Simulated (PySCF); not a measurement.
# Working out the ionisation energy of Ge

Ge [Ar] 3d10 4s2 4p2 (3P) → Ge+ [Ar] 3d10 4s2 4p1 (2P). Calculation: PySCF 2.14, in aug-cc-pVDZ-DK; scalar relativity by spin-free X2C-1e. Frozen: [Ar] 3d10. Energies in hartree (1 hartree = 27.21139 eV):

```csv
part,Ge (lower),Ge+ (upper)
UHF,-2096.959641,-2096.687206
CCSD correlation,-0.057002,-0.046217
(T),-0.000902,-0.000457
```

**Question.** What does Hartree-Fock give?

**Answer.** (-2096.687206) − (-2096.959641) = 0.272435 hartree = 7.413 eV.

**Question.** What do CCSD and CCSD(T) give?

**Answer.** The CCSD correlation energies differ by 0.010785 hartree = 0.293 eV and the triples by 0.000445 hartree = 0.012 eV, so CCSD gives 7.706 eV and CCSD(T) 7.718 eV.

Measured between the centres of the two terms (NIST): 7.925 eV, so CCSD(T) (valence) is off by -0.207 eV.

A double-zeta basis recovers only part of the correlation energy.

What remains against the reference includes basis incompleteness, the frozen core and higher excitations.
